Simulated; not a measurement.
A set of 12 reactions (substitution), with CCSD(T)/CBS values in kJ/mol:

```csv
reaction,ΔE
`BC(F)F` + H–F → `FC(F)F` + BH₃,10.3
`F/C=C(\F)Cl` + HCl → `FC=C(Cl)Cl` + H–F,-25.8
`O[SiH2][CH2][SnH3]` + HBr → `O[SiH2]CBr` + `[SnH4]`,57.1
`F[CH](F)[GeH3]` + H–F → `FC(F)F` + GeH₄,-13.0
`[CH3][Ge]([CH3])([CH3])[Cl]` + `NBCN` → `CNBCN` + `[CH3][GeH]([CH3])[Cl]`,72.7
`CNCCN` + H–F → `NCF` + `CNC`,23.7
`CC(C)C#N` + `CCO` → `CCOC#N` + `CCC`,68.2
`FC#C[SeH]` + NH₃ → `NC#CF` + H₂Se,31.0
`BS[CH2][GeH3]` + H₂S → `BSCS` + GeH₄,41.0
`CC1(C)CO1` + `C[SiH2]O` → `CO[SiH2]C` + `CC1CO1`,76.1
`C[Se]B(F)F` + `C=C(O)S` → `C=C(O)SC` + `FB(F)[SeH]`,1.1
`BC(C)Br` + H–F → `BC(C)F` + HBr,67.7
```

Isolated molecules relaxed with PBE0-D4/def2-TZVP; ΔE leaves out vibrations. CCSD(T)/CBS adds triple-zeta CCSD(T) − MP2 to the extrapolated MP2 energy (def2 sets, frozen cores). This one scheme is used for every species. DFT in def2-TZVPP. Elements past krypton have def2 core potentials. For Br, Ge, Se, Sn outer-core shells are correlated without core-valence functions, which leaves a few kJ/mol of doubt a bond. Scalar relativity is left out up to krypton. Each species was taken in one conformer, which may not be the lowest. Close contacts that the SMILES don't draw, and that count in the energies: Br···B 2.28 Å in `BC(C)Br`.

Problem. Give the mean, mean absolute and largest difference (level minus CCSD(T)/CBS, kJ/mol) for: PBE0-D4, ωB97X-V, ωB97M-V, r2SCAN, PBE0, MP2/def2-TZVPP, SCS-MP2/def2-TZVPP, CCSD/def2-TZVPP, CCSD(T)/def2-TZVPP, HF/def2-QZVPP, SCS-MP2/def2-QZVPP, HF/CBS(def2), MP2/CBS(def2), CCSD/CBS(def2). (An estimate is asked.)

Solution. Computed: 
```json
{"level": "PBE0-D4", "mean": "-6.2", "mean absolute": "7.6", "largest": "-12.4"}
{"level": "ωB97X-V", "mean": "-8.5", "mean absolute": "11.0", "largest": "-23.9"}
{"level": "ωB97M-V", "mean": "-6.0", "mean absolute": "8.1", "largest": "-15.7"}
{"level": "r2SCAN", "mean": "-7.9", "mean absolute": "10.4", "largest": "-19.8"}
{"level": "PBE0", "mean": "-7.9", "mean absolute": "9.9", "largest": "-16.2"}
{"level": "MP2/def2-TZVPP", "mean": "1.8", "mean absolute": "4.7", "largest": "11.8"}
{"level": "SCS-MP2/def2-TZVPP", "mean": "-2.3", "mean absolute": "3.9", "largest": "-10.1"}
{"level": "CCSD/def2-TZVPP", "mean": "-3.3", "mean absolute": "5.7", "largest": "-12.5"}
{"level": "CCSD(T)/def2-TZVPP", "mean": "-2.2", "mean absolute": "4.0", "largest": "-9.8"}
{"level": "HF/def2-QZVPP", "mean": "-16.2", "mean absolute": "20.7", "largest": "-50.9"}
{"level": "SCS-MP2/def2-QZVPP", "mean": "-1.1", "mean absolute": "2.2", "largest": "5.5"}
{"level": "HF/CBS(def2)", "mean": "-16.2", "mean absolute": "20.7", "largest": "-50.9"}
{"level": "MP2/CBS(def2)", "mean": "4.0", "mean absolute": "6.3", "largest": "15.9"}
{"level": "CCSD/CBS(def2)", "mean": "-1.2", "mean absolute": "2.2", "largest": "-8.4"}
```

The largest T1 diagnostic in the set is 0.014, for `BSCS` (customary mark 0.02).

CCSD(T)/CBS is a level of theory with its own doubt, and the functionals carry their triple-zeta basis error, so these figures describe this set and don't rank the functionals.

Wall-clock times of runs on species here (2 to 15 atoms): PBE0-D4/def2-TZVPP single point (41 runs), 0.15 to 4.4 s each on 2 to 4 threads, plus one NVIDIA H100 GPU for one of the runs; wB97X-V/def2-TZVPP single point (41 runs), 0.4 to 14 s each on 2 to 4 threads, plus one NVIDIA H100 GPU for one of the runs; wB97M-V/def2-TZVPP single point (41 runs), 0.55 to 19 s each on 2 to 4 threads, plus one NVIDIA H100 GPU for one of the runs; PBE0-D4/def2-TZVP relaxation (41 runs), 0.6 to 73 s each on 2 to 4 threads, plus one NVIDIA H100 GPU for one of the runs; MP2/def2-QZVPP single point (30 runs), 5.5 to 39 s each on 2 to 4 threads, plus one NVIDIA H100 GPU for one of the runs; PBE0-D4/def2-TZVP vibrational analysis (35 runs), 1.2 s to 4 min each on 2 to 4 threads, plus one NVIDIA H100 GPU for one of the runs. They ran on various AMD EPYC, Arm Neoverse and Intel Xeon processors (where recorded). Some hosts and some GPUs were shared, and the program was a development build.
